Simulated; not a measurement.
A set of 12 reactions (redistribution), with CCSD(T)/CBS values in kJ/mol:

| reaction | ΔE |
| --- | --- |
| `CCB(F)Cl` + `[NH2][GaH][CH2]Cl` → `FB(Cl)CCl` + `C[CH2][GaH][NH2]` | 13.1 |
| `[OH][GeH]([OH])[Cl]` + `CBOC` → `C[O][GeH]([OH])[OH]` + `CBCl` | 84.8 |
| `[OH][GeH]([OH])[Cl]` + `C[NH][Al]([F])[Cl]` → `[OH][GeH]([Cl])[Cl]` + `C[NH][Al]([OH])[F]` | -3.7 |
| `C=CS[Si](F)(F)F` + `B[SeH]` → `F[Si](F)(F)[SeH]` + `BSC=C` | -15.9 |
| `C=CB[SiH2][SiH3]` + `FC[SiH3]` → `FB[SiH2][SiH3]` + `C=CC[SiH3]` | -188.4 |
| `[CH3][SnH2][CH2][SiH3]` + `[SiH3]I` → `[CH3][SnH3]` + `[SiH3]C[SiH2]I` | -15.7 |
| `O[SiH]([SiH3])S` + `OB1CN1` → `O[SiH2][SiH](O)S` + `B1CN1` | 13.9 |
| `F[Si]1(F)[CH2][AlH]1` + `NCBCl` → `F[Si]1(Cl)[CH2][AlH]1` + `NCBF` | -7.8 |
| `C[SiH2]BBr` + `FB1N[SiH2]1` → `C[SiH2]B1N[SiH2]1` + `FBBr` | -38.9 |
| `[SnH3][C]1=[CH][AlH]1` + `BSC(F)[SiH3]` → `F[CH]([SiH3])[SnH3]` + `BS[C]1=[CH][AlH]1` | -5.7 |
| `[F][SbH][F]` + `[CH3][Al]([OH])[SiH3]` → `[F][SbH][SiH3]` + `[CH3][Al]([OH])[F]` | -156.0 |
| `CNB(F)[SiH3]` + `[CH3][Hf]([Cl])([Cl])[Cl]` → `CNB(C)[SiH3]` + `[F][Hf]([Cl])([Cl])[Cl]` | -83.3 |

Isolated molecules relaxed with PBE0-D4/def2-TZVP; ΔE leaves out vibrations. CCSD(T)/CBS is the MP2 limit (def2-TZVPP, def2-QZVPP) plus CCSD(T) − MP2 in def2-TZVPP, frozen cores. This one scheme is used for every species. Functionals use def2-TZVPP. B3LYP here is the variant with VWN-RPA as its local correlation; programs differ in this. def2 core potentials past Kr. For Br, Ga, Ge, Hf, I, Sb, Se, Sn outer-core shells are correlated without core-valence functions, which leaves a few kJ/mol of doubt a bond. Scalar relativity is left out up to krypton. One conformer a species, not always the lowest.

Question: Give the mean, mean absolute and largest difference (level minus CCSD(T)/CBS, kJ/mol) for: PBE-D4, r2SCAN-D4, B3LYP-D4, ωB97M-V, PBE, HF/def2-TZVPP, MP2/def2-TZVPP, SCS-MP2/def2-TZVPP, CCSD/def2-TZVPP, CCSD(T)/def2-TZVPP, HF/def2-QZVPP, SCS-MP2/def2-QZVPP, MP2/CBS(def2), CCSD/CBS(def2). (Estimate.)

Answer: The calculation gave: 
```csv
level,mean,mean absolute,largest
PBE-D4,0.5,6.6,17.7
r2SCAN-D4,-0.6,4.1,-9.8
B3LYP-D4,-0.4,4.1,7.5
ωB97M-V,-0.5,2.6,-8.8
PBE,0.8,7.0,18.7
HF/def2-TZVPP,1.7,5.1,9.1
MP2/def2-TZVPP,-2.6,2.7,-11.2
SCS-MP2/def2-TZVPP,-1.2,1.6,-4.8
CCSD/def2-TZVPP,0.1,1.8,-4.1
CCSD(T)/def2-TZVPP,-0.1,1.4,4.0
HF/def2-QZVPP,2.0,4.6,7.9
SCS-MP2/def2-QZVPP,-1.0,1.3,-3.1
MP2/CBS(def2),-2.5,2.8,-9.7
CCSD/CBS(def2),0.2,0.9,-2.6
```

The largest T1 diagnostic in the set is 0.016, for `BS[C]1=[CH][AlH]1` (customary mark 0.02).

CCSD(T)/CBS is a level of theory with its own doubt, and the functionals carry their triple-zeta basis error, so these figures describe this set and don't rank the functionals.

Wall-clock times of runs on species here (4 to 15 atoms): PBE-D4/def2-TZVPP single point (47 runs), 0.8 to 8 s each on 2 to 4 threads, plus one NVIDIA H100 GPU for 2 of the runs; B3LYP-D4/def2-TZVPP single point (47 runs), 1.2 to 14 s each on 2 to 4 threads, plus one NVIDIA H100 GPU for 2 of the runs; B97M-V/def2-TZVPP single point (38 runs), 2.2 to 27 s each on 2 to 4 threads; CCSD(T)/def2-QZVPP single point (5 runs), 4.7 s to 8.6 min each on 2 threads, plus one NVIDIA H100 GPU for 3 of the runs; PBE0-D4/def2-TZVP relaxation (47 runs), 4.8 s to 3 min each on 2 to 4 threads, plus one NVIDIA H100 GPU for 2 of the runs; PBE0-D4/def2-TZVP vibrational analysis (38 runs), 24 s to 6.5 min each on 2 to 4 threads. They ran on various AMD EPYC, Arm Neoverse and Intel Xeon processors (where recorded). Some hosts and some GPUs were shared, and the program was a development build.
